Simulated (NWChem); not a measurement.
```tsv
	SMILES	formula	geometry optimised at
A	F[Si]I	SiIF, singlet	PBE0/def2-SVP
B	[F][Pb][Cl]	PbClF, singlet	PBE0/def2-SVP
C	[F][Bi]([F])[F]	BiF3	PBE-D3(BJ)/def2-SVP
D	[Si]=[SiH2]	Si2H2, singlet	PBE-D3(BJ)/def2-SVP
```

### Question
Rank by vertical ionisation energy (ΔSCF), lowest first, as NWChem gives it at LDA (Slater exchange, VWN5)/def2-SVPD; def2 core potentials past Kr.

### Answer
D (8.11 eV), A (9.80 eV), B (10.83 eV), C (12.45 eV)
